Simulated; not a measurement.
Start from `N#CC[SeH]` and change one atom or group to get `C=CCC#N`.

PBE0-D4/def2-TZVP geometries, multiplicity 1. Each molecule was computed in one conformer, which needn't be the lowest.

Scalar relativity is left out up to krypton.

```tsv
property	`N#CC[SeH]`
size of the dipole moment (B3LYP/def2-TZVPP) / D	4.10
HOMO energy (PBE/def2-TZVPP) / eV	-6.08
size of the dipole moment (ωB97M-V/def2-TZVPP) / D	4.13
HOMO energy (B3LYP/def2-TZVPP) / eV	-7.06
HOMO energy (PBE0/def2-TZVPP) / eV	-7.29
size of the dipole moment (PBE/def2-TZVPP) / D	4.01
```

(1) What does the change do to each property? (Estimate.)

Answers

(1) The program gave:
```csv
property,`C=CCC#N`,shift
size of the dipole moment (B3LYP/def2-TZVPP) / D,3.89,-0.21
HOMO energy (PBE/def2-TZVPP) / eV,-6.97,-0.89
size of the dipole moment (ωB97M-V/def2-TZVPP) / D,3.88,-0.25
HOMO energy (B3LYP/def2-TZVPP) / eV,-7.89,-0.83
HOMO energy (PBE0/def2-TZVPP) / eV,-8.12,-0.83
size of the dipole moment (PBE/def2-TZVPP) / D,3.82,-0.19
```

With PBE0 the HOMO falls by 0.83 eV and the LUMO rises by 0.71 eV, so the gap widens by about 1.54 eV. PBE moves the HOMO by -0.89 eV and ωB97M-V by -0.88 eV. Dipoles are sizes alone; their direction can turn.

B3LYP here is the variant with VWN-RPA as its local correlation; programs differ in this.

Spin–orbit coupling is left out; it splits and shifts lone-pair levels of the heavy atoms by tenths of an eV.

Positive LUMOs are unbound, so they and the gaps depend on the basis.

Wall-clock times of runs on species here (7 to 10 atoms): PBE0-D4/def2-TZVPP single point (2 runs), 2.9 to 3.7 s each; B97M-V/def2-TZVPP single point, 11 s; wB97M-V/def2-TZVPP single point (2 runs), 11 to 15 s each; PBE0-D4/def2-TZVP relaxation (2 runs), 20 to 30 s each; PBE0-D4/def2-TZVP vibrational analysis, 93 s. They ran on 2 threads of Arm Neoverse V2 (where recorded). Some hosts were shared, so the times are rough. The program was a development build.
